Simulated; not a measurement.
Md79+, 22 electrons, occupied as [Ar] 3d4 (the NIST ground configuration).

All-electron calculation, Dirac Kohn-Sham, PBEsol, spin-unpolarised, spherical densities, finite nucleus; open shells fill j = l - 1/2 first; Fermi nuclear charge, rms radius 5.89 fm (estimated from 0.836 A^(1/3) + 0.57 fm). Program: a radial shooting solver on a logarithmic mesh with Libxc functionals.

Energy parts (eV):
| part | energy |
|---|---|
| total | -772907.86 |
| kinetic | 1051397.22 |
| electron-nucleus | -1897217.27 |
| Hartree | 81318.86 |
| exchange-correlation | -8406.67 |

Orbitals (lengths in bohr, moments of r in powers of bohr; <r^-3> diverges for s and p1/2; r(max) is where P^2 peaks):
\begin{tabular}{lrrrrrrr}
orbital & occ. & eigenvalue (eV) & <r^4> & <r^2> & r(max) & <r^-3> & small-component weight \\ \hline
1s1/2 & 2 & -152430.8 & 1.173e-07 & 0.0001990 & 0.006780 & - & 1.59e-01 \\
2s1/2 & 2 & -34775.05 & 0.00001474 & 0.002853 & 0.04175 & - & 3.85e-02 \\
2p1/2 & 2 & -33958.00 & 8.101e-06 & 0.001913 & 0.02884 & - & 3.87e-02 \\
2p3/2 & 4 & -27738.42 & 0.00001804 & 0.003036 & 0.03894 & 50540 & 3.15e-02 \\
3s1/2 & 2 & -13255.97 & 0.0004506 & 0.01731 & 0.1161 & - & 1.45e-02 \\
3p1/2 & 2 & -12919.50 & 0.0003657 & 0.01522 & 0.1064 & - & 1.44e-02 \\
3p3/2 & 4 & -11301.68 & 0.0006225 & 0.02016 & 0.1247 & 14640 & 1.24e-02 \\
3d3/2 & 4 & -10838.68 & 0.0003600 & 0.01459 & 0.09421 & 2667 & 1.22e-02 \\
3d5/2 & 0 & -10514.94 & 0.0004161 & 0.01584 & 0.09890 & 1937 & 1.17e-02 \\
4s1/2 & 0 & -6829.943 & 0.005546 & 0.06320 & 0.2379 & - & 7.20e-03 \\
4p1/2 & 0 & -6682.530 & 0.005105 & 0.06005 & 0.2305 & - & 7.14e-03 \\
4p3/2 & 0 & -6067.701 & 0.007520 & 0.07331 & 0.2575 & 5838 & 6.43e-03 \\
\end{tabular}

The highest occupied level is 3d3/2 at -10838.7 eV. The electron density at the nucleus is 1.313e+07 e/bohr^3.

Run time: the calculation behind this took 0.06 s of wall time on one thread (processor not recorded).
